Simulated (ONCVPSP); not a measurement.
Cutoff test, Pa (Z = 91), ONCV

protactinium (Pa), optimised norm-conserving Vanderbilt (ONCV), made with ONCVPSP 4.0.1 (LDA (Perdew-Wang 92), scalar-relativistic). Core [Xe] 4f14 5d10, reference 5f2 6s2 6p6 6d2 7s1. Waves: 6s+7s: rc 2.10 bohr, ncon 4, nbas 9, qcut 4.9 1/bohr, 2 projectors; 6p: rc 2.05 bohr, ncon 3, nbas 7, qcut 3.2 1/bohr, 2 projectors, debl 0.8 Ha; 6d: rc 4.00 bohr, ncon 4, nbas 9, qcut 4.5 1/bohr, 2 projectors, debl 3.5 Ha; 5f: rc 1.70 bohr, ncon 5, nbas 10, qcut 10.3 1/bohr, local. Local part: the f channel. Core correction: Teter function, fcfact 2.5, rcfact 1.65.

Task: For each optimised wave give the share of its norm inside rc, the residual kinetic energy above qcut (Ha) and the cutoffs (Ha) for errors of 10, 1, 0.1 and 0.01 mHa per electron.

Result:

```csv
wave,norm inside rc,residual KE,10 mHa,1 mHa,0.1 mHa,0.01 mHa
6s,0.888,1.1e-04,7.9,10.1,12.4,50.7
7s,0.049,5.1e-05,6.3,9.2,11.4,20.3
6p,0.657,3.6e-03,3.4,23.9,51.4,100.6
p projector 2,0.050,6.8e-04,2.5,4.2,14.9,51.3
6d,0.707,5.0e-10,3.1,4.6,5.8,6.8
d projector 2,0.201,8.8e-06,5.7,8.2,9.1,10.1
5f,0.642,3.6e-06,33.5,40.6,45.9,51.1
```

The occupied waves need 41 Ha and 51 Ha for 1 and 0.1 mHa. Note: ghosts flagged at negative energy: s at -163.0 eV, p at -12.0 eV; GHOST(+) flagged for d at 93.6 eV. A true bound ghost makes a file unfit for plane-wave use.

Cost: the ONCVPSP run behind this took 6.3 s (wall time) on one thread (processor not recorded).
